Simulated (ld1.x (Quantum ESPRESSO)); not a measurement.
**Building the TM potential for Cr (Z = 24) (PBE, fully relativistic).**

ld1.x (Quantum ESPRESSO) 7.5 input, shortened:

```
&input
   title='Cr', zed=24., rel=2, dft='PBE', iswitch=3,
   config='[Ar] 3d5 4s1 4p0', rel_dist='average'
 /
 &inputp
   pseudotype=2, tm=.true., lloc=-1, rcloc=2.75,
   nlcc=.true., new_core_ps=.true.
 /
3
4S  1  0   1.00   0.00  2.35  2.35  0.0
4P  2  1   0.00   0.00  2.75  2.75  0.0
3D  3  2   5.00   0.00  2.05  2.05  0.0
 &test
   configts(1)='3d5 4s1 4p0'
 /
```

Open shells are filled in proportion to 2j + 1 (rel_dist='average').

All-electron outer shells of the reference configuration (PBE, scalar-relativistic, ld1.x):

```tsv
shell	level (eV)	outermost node (bohr)	outermost maximum (bohr)
3s	-73.99	0.36	0.78
3p	-45.44	0.33	0.80
4s	-4.01	1.12	2.74
3d	-2.91	–	0.84
4p	-0.99	1.25	3.94
```

Calculated quality:

```
Cutoffs needed           : 60 Ry and 80 Ry (the cutoffs (Ry, on a coarse ladder) from which the occupation-weighted sum of valence levels, in a spherical-Bessel basis at the reference potential, stays within 10 and 1 mRy of its value at 400 Ry)
Ghost test               : no extra level below or beside the all-electron valence levels (s, p1/2, p3/2, d3/2, d5/2, f tested) (spherical-Bessel basis up to 400 Ry, 20 bohr box)
Largest excitation error : -1980 meV (all-electron minus pseudo) for 3d2 4s0 4p0, out of 7 test configurations
```

Generation and tests took about 1.7 s on one core of a shared server CPU.
